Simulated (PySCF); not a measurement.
Species: `O=C1OC[C@H](F)O1`. The columns A, B, C and D hold Mulliken, IAO, Hirshfeld and ESP-fitted charges (e) of one PBE0/pcSseg-1 density (PySCF), in a shuffled order. Coordinates in Å (PBE0-D3(BJ)/def2-SVP); the density's dipole moment is (-4.15, 0.37, -2.62) D.

| atom | x | y | z | A | B | C | D |
| --- | --- | --- | --- | --- | --- | --- | --- |
| O1 | 2.335 | -0.982 | 0.908 | -0.535 | -0.366 | -0.423 | -0.258 |
| C2 | 1.314 | -0.570 | 0.481 | +0.915 | +0.698 | +0.664 | +0.262 |
| O3 | 1.116 | -0.074 | -0.753 | -0.389 | -0.445 | -0.334 | -0.108 |
| C4 | -0.253 | 0.207 | -0.947 | 0.000 | +0.050 | -0.097 | +0.003 |
| C5 | -0.815 | 0.181 | 0.468 | +0.328 | +0.370 | +0.338 | +0.131 |
| F6 | -0.893 | 1.439 | 0.972 | -0.212 | -0.297 | -0.307 | -0.106 |
| O7 | 0.135 | -0.543 | 1.170 | -0.410 | -0.439 | -0.344 | -0.117 |
| H8 | -0.708 | -0.564 | -1.589 | +0.093 | +0.146 | +0.159 | +0.062 |
| H9 | -0.374 | 1.197 | -1.408 | +0.124 | +0.158 | +0.179 | +0.067 |
| H10 | -1.798 | -0.297 | 0.582 | +0.085 | +0.125 | +0.164 | +0.065 |

Question: Which column most likely holds the ESP-fitted charges?

Answer: A. Σ q r misses the density's dipole by 0.09 D (A), 1.08 D (B), 1.12 D (C), 1.57 D (D). Charges fitted to the outside potential are the only set here that is tied to the molecule's multipoles.

Question: And the Hirshfeld charges?

Answer: D. The mean sizes are 0.118 e (D), 0.301 e (C), 0.309 e (A), 0.309 e (B), and Hirshfeld charges are commonly the smallest of these schemes.

As computed, A = ESP-fitted, B = Mulliken, C = IAO, D = Hirshfeld. Hydrogens on carbon: ESP-fitted +0.09 to +0.12, Mulliken +0.12 to +0.16, IAO +0.16 to +0.18, Hirshfeld +0.06 to +0.07 e.

The IAO scheme counts the electrons in orthogonalised intrinsic atomic orbitals, a minimal basis polarised so that it spans the occupied orbitals exactly. The Mulliken scheme gives each basis function's population to the atom it is centred on and halves the overlap population of two atoms between them.

The structure is a single PBE0-D3(BJ)/def2-SVP conformer in the gas phase; no vibrational or solvent corrections.

The run behind these numbers computed NMR shieldings as well. Time: 9.9 s. Hardware: one thread of an Arm Neoverse V1 (shared host).
